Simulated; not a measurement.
Input:

Input:
```yaml
crystal:
  periodic: [false, false, false]
  atoms:
    - {symbol: Si, position_ang: [-0.24911664, -0.34554293, 0.47556201]}
    - {symbol: H, position_ang: [-1.03104073, -1.22405466, -0.56426854]}
    - {symbol: F, position_ang: [0.50207486, 0.67351730, -0.67706661]}
basis:
  gaussian:
    orbitals: def2-TZVPD
hamiltonian:
  xc: {name: PBE-QIDH}
total_charge: -1
magnetization: {spin_polarized: true, initial_magnetization: 1}
correlation: {electrons: outside_noble_gas}
```

Task: What final total energy does it print?

Result: -389.68982 Eh (PBE-QIDH/def2-TZVPD). The basis has 92 functions.
